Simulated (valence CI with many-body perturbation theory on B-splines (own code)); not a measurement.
**Hyperfine factors and g values of Lr⁶⁹⁺**

Computed by configuration interaction combined with many-body perturbation theory (CI+MBPT): six valence electrons over a frozen Dirac-Fock core [Ar] 3d10, radial functions for each j: 9 s, 9 p, 8 d, 6 f, 3 g, 1 h, with the one-electron correlation potential Σ1 (screened to all orders), the two-electron term Σ2, the three-electron term Σ3, Breit, model QED; selected single and double excitations, second order for the rest, scaled by the run's own slope (own B-spline code, finite nucleus).

No measured spectrum was set against this ion. As an estimate, large intervals hold to a few tenths of a per cent, small ones and those within an open d or f shell to about a per cent. Among the levels kept, up to 680 cm⁻¹ of a level comes from second order outside the variational space, and about a tenth of that is noise between levels of different J, which matters for small intervals.

A/g_I is the dipole constant over the nuclear g factor μ/I (μ in nuclear magnetons, uniformly magnetised nucleus), B/Q the quadrupole constant per barn. Both hold the static response of the core; the bare values leave it out. Large factors of s and p1/2 electrons are usually good to 5 to 10 %; those of open d and f shells near neutrality can be off by tens of per cent, and small factors of p3/2, d and f electrons come from cancelling terms and can be off by a factor of two or in sign, in half-filled shells by more. B is blank for J = 1/2, where it vanishes, and for nearly pure S terms. Energies count from the lowest level. Levels with J = 0 are left out.

Levels are named by their leading jj configuration (3d3/2^4 stands for four electrons in 3d with j = 3/2), which in mixed levels can hold well under half, so a name can repeat and another be missing. Letters in brackets count levels of one name in rising energy.

| Level | E (eV) | g | A/g_I (MHz) | A/g_I bare | B/Q (MHz/b) | B/Q bare |
| --- | --- | --- | --- | --- | --- | --- |
| (4s^2 4p1/2^2 4p3/2^2) J=2 | 0.00 | 1.326 | 212000 | 203000 | 20600 | 20200 |
| (4s^2 4p1/2^2 4p3/2 4d3/2) J=2 | 262.36 | 1.046 | 162000 | 158000 | -5390 | -5230 |
| (4s^2 4p1/2^2 4p3/2 4d3/2) J=1 | 268.77 | 1.084 | 157000 | 154000 | -223000 | -219000 |
| (4s^2 4p1/2^2 4p3/2 4d3/2) J=3 | 269.10 | 1.071 | 161000 | 157000 | 547000 | 536000 |
| (4s^2 4p1/2^2 4p3/2 4d5/2) J=4 | 375.73 | 1.244 | 104000 | 101000 | 543000 | 531000 |
| (4s^2 4p1/2^2 4p3/2 4d5/2) J=2 | 383.43 | 1.219 | 58700 | 58600 | -315000 | -308000 |
| (4s^2 4p1/2^2 4p3/2 4d5/2) J=3 | 399.09 | 1.214 | 90800 | 88900 | -44900 | -43500 |
| (4s^2 4p1/2^2 4p3/2 4d5/2) J=1 | 405.62 | 1.065 | -90100 | -82700 | 68600 | 67200 |
| (4s^2 4p1/2^2 4d3/2^2) J=2 | 529.99 | 0.771 | 112000 | 113000 | 1400 | 1370 |
| (4s^2 4p1/2 4p3/2^3) J=1 | 573.11 | 1.490 | -806000 | -791000 | -241000 | -235000 |
| (4s^2 4p1/2 4p3/2^3) J=2 | 579.39 | 1.149 | 1230000 | 1200000 | -502000 | -490000 |
| (4s^2 4p1/2^2 4d3/2 4d5/2) J=3 | 648.34 | 1.068 | 62200 | 62900 | 10600 | 10200 |
| (4s^2 4p1/2^2 4d3/2 4d5/2) J=4 | 651.57 | 1.036 | 72500 | 72700 | 222000 | 217000 |
| (4s^2 4p1/2^2 4d3/2 4d5/2) J=2 | 655.11 | 1.138 | 47900 | 48600 | -58300 | -57800 |
| (4s^2 4p1/2^2 4d3/2 4d5/2) J=1 | 659.67 | 1.500 | -11000 | -10400 | 28500 | 28100 |
| (4s^2 4p1/2^2 4p3/2 4f5/2) J=3 | 675.65 | 0.982 | 73000 | 72500 | -101000 | -99500 |
| (4s^2 4p1/2^2 4p3/2 4f5/2) J=2 | 681.14 | 0.919 | 41400 | 43000 | -310000 | -303000 |
| (4s^2 4p1/2^2 4p3/2 4f5/2) J=1 | 683.61 | 0.481 | -123000 | -112000 | 50300 | 48500 |
| (4s^2 4p1/2^2 4p3/2 4f5/2) J=4 | 689.50 | 1.071 | 87400 | 86600 | 350000 | 341000 |
| (4s^2 4p1/2^2 4p3/2 4f7/2) J=5 | 714.80 | 1.193 | 72100 | 70700 | 475000 | 460000 |
| (4s^2 4p1/2^2 4p3/2 4f7/2) J=3 | 715.15 | 1.145 | 13700 | 15200 | -378000 | -372000 |
| (4s^2 4p1/2^2 4p3/2 4f7/2) J=4 | 716.73 | 1.149 | 54300 | 53700 | -102000 | -102000 |
| (4s^2 4p1/2^2 4p3/2 4f7/2) J=2 | 727.38 | 1.046 | -80700 | -74600 | 130000 | 125000 |
| (4s 4p1/2^2 4p3/2^3) J=2 | 764.02 | 1.481 | 2790000 | 2720000 | -469000 | -459000 |
| (4s^2 4p1/2^2 4d5/2^2) J=4 | 780.11 | 1.174 | 43200 | 43700 | 59900 | 58700 |
| (4s^2 4p1/2^2 4d5/2^2) J=2 | 783.39 | 1.186 | 37900 | 38800 | -36100 | -35500 |
| (4s 4p1/2^2 4p3/2^3) J=1 | 783.84 | 1.173 | -2240000 | -2180000 | -206000 | -201000 |
| (4s^2 4p1/2 4p3/2^2 4d3/2) J=2 [a] | 828.03 | 1.028 | 624000 | 610000 | -235000 | -230000 |
| (4s^2 4p1/2 4p3/2^2 4d3/2) J=1 [a] | 828.42 | 1.017 | 490000 | 478000 | -56400 | -55500 |
| (4s^2 4p1/2 4p3/2^2 4d3/2) J=3 [a] | 834.27 | 1.060 | 580000 | 566000 | 20900 | 20900 |
| (4s^2 4p1/2 4p3/2^2 4d3/2) J=4 | 839.47 | 1.041 | 684000 | 667000 | 87400 | 86700 |
| (4s^2 4p1/2 4p3/2^2 4d3/2) J=2 [b] | 849.31 | 0.793 | 1050000 | 1030000 | 283000 | 278000 |
| (4s^2 4p1/2 4p3/2^2 4d3/2) J=3 [b] | 862.22 | 1.162 | -67400 | -66500 | 47700 | 47100 |
| (4s^2 4p1/2 4p3/2^2 4d3/2) J=2 [c] | 865.18 | 1.242 | 293000 | 284000 | -20200 | -20300 |
| (4s^2 4p1/2 4p3/2^2 4d3/2) J=1 [b] | 868.18 | 1.532 | 765000 | 741000 | 43800 | 42900 |

Cost: the run behind this took 12 min of wall time on one thread of Intel Xeon at 2.3 GHz. The host was shared with other jobs.
